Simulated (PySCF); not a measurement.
The PySCF input:
```python
from pyscf import gto, scf, dft

mol = gto.Mole()
mol.atom = '''
    Ge    0.013989    0.054803    0.063902
    H    -0.818957   -1.090885   -0.607792
    H    -0.591633    1.301527   -0.607897
    H     1.387219   -0.158018   -0.682699
'''
mol.basis = '6-31g'
mol.charge = 0
mol.spin = 1
mol.verbose = 4
mol.build()

mf = dft.UKS(mol)
mf.xc = 'tpss'
mf.kernel()
g = mf.nuc_grad_method()
grad = g.kernel()
```

Question: What does this run give for the total energy, HOMO energy, Mulliken (on the basis functions themselves) charges in atom order, <S^2>, dipole moment?

Answer: 
| Quantity | Value |
|---|---|
| total energy | -2078.3454 Eh |
| HOMO energy | -6.04 eV |
| Mulliken (on the basis functions themselves) charges in atom order | Ge1 0.21, H2 -0.07, H3 -0.06, H4 -0.07 |
| <S^2> | 0.751 |
| dipole moment | 0.52 D |

These values belong to the state on which the SCF converged, which isn't shown to be the lowest.
